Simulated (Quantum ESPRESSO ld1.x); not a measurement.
Species: Md XXXIX. Configuration: [Kr] 4d10 4f14 5s2 5p1. Method: Dirac Kohn-Sham, relativistic LDA (MacDonald-Vosko exchange, VWN5 correlation), spin-unpolarised, spherical densities, point nucleus; open shells fill j = l - 1/2 first; computed with ld1.x of Quantum ESPRESSO 7.5.

Radial electron density D(r) = 4 pi r^2 rho(r):

r (bohr),D(r) (e/bohr)
0.0008358,31.88
0.0009499,37.02
0.001088,43.26
0.001237,49.89
0.001406,57.31
0.001611,66.06
0.001831,75.09
0.002081,84.85
0.002365,95.22
0.002709,106.7
0.003079,117.7
0.0035,128.6
0.004009,139.5
0.004557,148.7
0.005179,156.3
0.005886,161.9
0.006744,165.2
0.007665,165.4
0.008711,163.1
0.009981,158.2
0.01134,152.4
0.01289,146.8
0.01465,143.0
0.01679,142.7
0.01908,147.1
0.02169,156.3
0.02484,169.9
0.02824,183.4
0.03209,194.1
0.03648,198.4
0.04179,194.3
0.0475,183.4
0.05398,170.5
0.06185,161.6
0.07029,162.9
0.07989,173.6
0.0908,187.7
0.104,195.4
0.1182,188.1
0.1344,167.5
0.154,142.0
0.175,127.4
0.1989,127.6
0.226,136.2
0.259,140.5
0.2943,129.9
0.3345,105.7
0.3832,74.30
0.4356,48.17
0.495,29.07
0.5626,16.40
0.6446,7.964
0.7326,3.394
0.8327,1.146
0.954,0.2636
1.084,0.04661
1.232,0.005595
1.401,0.0004335

D(r) has 4 maxima, at r = 0.00731, 0.0368, 0.105, 0.253 bohr, and minima at 0.0159, 0.0649, 0.187 bohr, inside which lie 2.14, 10.76, 30.67 electrons.

Timing: the run behind this took 0.78 s of wall time on one thread of Intel Xeon at 2.6 GHz. The host was shared, so the time is rough.
